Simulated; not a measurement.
Relaxations of different proposals for one formula. H8O3Si3, drawn as O[SiH](O)[Si@H](O)[SiH3]. Multiplicity 1 throughout.

Start A:

```xyz
14

O      1.1340    -0.1581     1.9044
Si     1.1992     0.6600     0.3969
O      2.6371     0.2234    -0.4323
Si    -0.5753     0.0955    -0.8368
O     -1.4960     1.4984    -1.1958
Si    -1.8322    -1.3444     0.3152
H      1.9621    -0.7006     1.9305
H      1.1878     2.1126     0.6248
H      3.1251     1.0764    -0.5550
H     -0.1249    -0.5347    -2.0866
H     -0.9031     2.0459    -1.7696
H     -1.0368    -2.5414     0.6256
H     -2.2725    -0.7103     1.5664
H     -3.0045    -1.7228    -0.4876
```
Charge 0, spin multiplicity 1.

Level of theory: B3LYP (VWN5)/def2-TZVP, restricted.

```tsv
	start	first stationary point	final structure	point group; torsions O1-Si2-Si4-Si6, H7-O1-Si2-Si4, Si4-Si2-O3-H9 (°)	ΔE (kcal/mol)
A	torsions set: O1-Si2-Si4-Si6 = 0 deg, H7-O1-Si2-Si4 = 120 deg, Si4-Si2-O3-H9 = 120 deg	minimum	same bonds	C1; 87, -154, 166	1.2
B	torsions set: O1-Si2-Si4-Si6 = 180 deg, H7-O1-Si2-Si4 = -60 deg, Si4-Si2-O3-H9 = 120 deg	very flat minimum	same bonds	C1; -103, -168, 157	1.0
C	torsions set: O1-Si2-Si4-Si6 = -120 deg, H7-O1-Si2-Si4 = 180 deg, Si4-Si2-O3-H9 = 120 deg	very flat minimum	same bonds	C1; -103, -168, 157	1.0
D	torsions set: O1-Si2-Si4-Si6 = 60 deg, H7-O1-Si2-Si4 = 0 deg, Si4-Si2-O3-H9 = 180 deg	minimum	same bonds	C1; 94, 44, 172	0.0
E	torsions set: O1-Si2-Si4-Si6 = -120 deg, H7-O1-Si2-Si4 = 120 deg, Si4-Si2-O3-H9 = -120 deg	very flat minimum	same bonds	C1; -108, 47, 172	0.8
F	flat 2D drawing with 0.05 A of noise	minimum	same bonds	C1; -170, -91, -171	2.6
G	force-field geometry of the drawing	minimum	same bonds	C1; 56, -41, -70	2.4
```

ΔE is the electronic energy of the final structure above the lowest one found. Bonds are judged by distance (1.2 times the sum of covalent radii, 1.32 for bridging hydrogen, 1.5 where pieces are held stiffly; atoms across a flat four-ring of two O, N, S or halogen bridges, and doubly bridged s-block atoms, are not joined). A few starts can't show that the lowest structure is among them.
